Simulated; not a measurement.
Am+, configuration [Rn] 5f7 7s1.

Method: scalar-relativistic Kohn-Sham, LDA (Slater exchange, Perdew-Wang correlation), spin-polarised, spherical densities, point nucleus; open shells are filled with parallel spins first (spin-orbit coupling, left out, can overturn this in heavy ions); computed with a radial shooting solver on a logarithmic mesh with Libxc functionals.

Energy parts (hartree):
part                       energy
total                 -30375.4797
kinetic                36291.2622
electron-nucleus      -77419.0548
Hartree                11238.1600
exchange-correlation    -485.8471

Orbitals (lengths in bohr, moments of r in powers of bohr; r(90%) holds 90 % of the orbital's charge):
orbital,occ.,eigenvalue (hartree),<1/r>,<r>,r(90%),<r^4>
1s up,1,-4614.782,130.6,0.01299,0.0242,1.642e-07
1s down,1,-4614.782,130.6,0.01299,0.0242,1.642e-07
2s up,1,-873.7341,30.77,0.05455,0.0854,0.00002215
2s down,1,-873.7325,30.77,0.05455,0.0854,0.00002215
2p up,3,-716.9574,25.16,0.05133,0.0840,0.00002091
2p down,3,-716.9559,25.16,0.05133,0.0840,0.00002090
3s up,1,-222.9939,11.30,0.1409,0.207,0.0007806
3s down,1,-222.9681,11.30,0.1409,0.207,0.0007805
3p up,3,-179.8537,9.734,0.1459,0.218,0.0009564
3p down,3,-179.8270,9.734,0.1459,0.218,0.0009563
3d up,5,-144.4142,8.998,0.1329,0.206,0.0007411
3d down,5,-144.3925,8.999,0.1329,0.206,0.0007409
4s up,1,-57.97831,4.941,0.3040,0.435,0.01553
4s down,1,-57.95890,4.940,0.3040,0.435,0.01552
4p up,3,-43.91453,4.302,0.3291,0.475,0.02198
4p down,3,-43.89654,4.302,0.3291,0.475,0.02196
4d up,5,-30.46058,3.886,0.3408,0.503,0.02733
4d down,5,-30.44084,3.887,0.3407,0.503,0.02728
4f up,7,-16.42450,3.548,0.3340,0.515,0.02985
4f down,7,-16.39698,3.548,0.3338,0.515,0.02972
5s up,1,-13.23139,2.254,0.6260,0.883,0.2685
5s down,1,-13.14491,2.261,0.6246,0.881,0.2660
5p up,3,-8.81053,1.931,0.7074,1.01,0.4498
5p down,3,-8.70124,1.938,0.7054,1.00,0.4450
5d up,5,-4.35475,1.608,0.8258,1.20,0.9060
5d down,5,-4.22448,1.615,0.8233,1.20,0.8989
5f up,7,-0.37262,1.020,1.328,2.17,11.95
5f down,0,-0.24425,0.9892,1.404,2.36,18.84
6s up,1,-2.15409,0.9581,1.380,1.96,6.548
6s down,1,-2.02455,0.9485,1.392,1.99,6.827
6p up,3,-1.11437,0.7466,1.732,2.51,17.38
6p down,3,-1.01303,0.7316,1.762,2.56,18.83
6d up,0,-0.27544,0.4286,2.972,4.60,189.6
6d down,0,-0.21967,0.4009,3.192,5.02,271.3
6f up,0,-0.03944,0.1044,11.74,18.3,45740
6f down,0,-0.03667,0.09011,13.39,20.5,71100
7s up,1,-0.35765,0.3439,3.625,5.22,317.6
7s down,0,-0.31171,0.3308,3.774,5.48,384.7
7p up,0,-0.20051,0.2542,4.871,7.02,1045
7p down,0,-0.17086,0.2352,5.249,7.63,1443

The highest occupied level is 7s up at -9.732 eV. Spin moment in Bohr magnetons: 8. For comparison, the ionisation energy in NIST's Atomic Spectra Database is 11.7 eV (semi-empirical). In exact Kohn-Sham theory the highest level is minus the ionisation energy, but local and semilocal functionals leave it too shallow, through self-interaction and a potential that decays too fast; potentials with the right tail come closer. Summed over all electrons, <r^2> = 71.67 bohr^2, which gives a Langevin (diamagnetic) susceptibility term of -56.8 x 10^-6 cm^3/mol. The density falls to 0.001 e/bohr^3 at r = 4.49 bohr.

Run time: the calculation behind this took 0.39 s on one thread (processor not recorded).
